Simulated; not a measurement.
C4H6F2O can be A, `F[C@H]1COC[C@@H]1F`, or B, `F[C@@H]1CCO[C@H]1F`.

Gas-phase electronic energies from the program, PBE0-D4/def2-TZVP geometries. CCSD(T)/CBS is the MP2 limit (def2-TZVPP, def2-QZVPP) plus CCSD(T) − MP2 in def2-TZVPP, frozen cores. Functionals use def2-TZVPP. B3LYP here is the variant with VWN-RPA as its local correlation; programs differ in this.

Question: Which isomer does CCSD(T)/CBS put lower? Give the gap. (Best estimate.)

Answer: The calculation gave: B, by 42.4 kJ/mol.

Question: Give E(B) − E(A) in kJ/mol with PBE0-D4, PBE-D4, LDA (SPW92), B3LYP, CCSD/def2-TZVPP, B3LYP-D4, B2PLYP. (An estimate is asked.)

Answer: the program gave: PBE0-D4 -42.6, PBE-D4 -42.9, LDA (SPW92) -45.1, B3LYP -40.6, CCSD/def2-TZVPP -42.0, B3LYP-D4 -40.6, B2PLYP -42.2. None reverses the order clearly.

Question: Does the order hold for the free energy at 298.15 K (harmonic terms from PBE0-D4)? (Estimate.)

Answer: The calculation gave: Yes: G(B) − G(A) = -41.7 kJ/mol.

Largest T1 diagnostic: 0.012.

At CCSD(T), def2-SVP lies −3.0 kJ/mol from the extrapolated value and def2-TZVPP −0.5 kJ/mol. Leaving LDA and LC-ωPBE aside and taking each functional with its dispersion term where it has one, the values, not all of them listed here, spread over 3.6 kJ/mol, from r2SCAN-D4 to BHLYP-D4.

Wall-clock times of runs on species here (13 atoms): LC-wPBE/def2-TZVPP single point (2 runs), 1.4 to 3.5 s each; CCSD(T)/def2-TZVPP single point (2 runs), 5.5 to 12 min each. They ran on 4 threads of AMD EPYC 9R45 or Intel Xeon Platinum 8259CL. The hosts were shared, so the times are rough. The program was a development build.
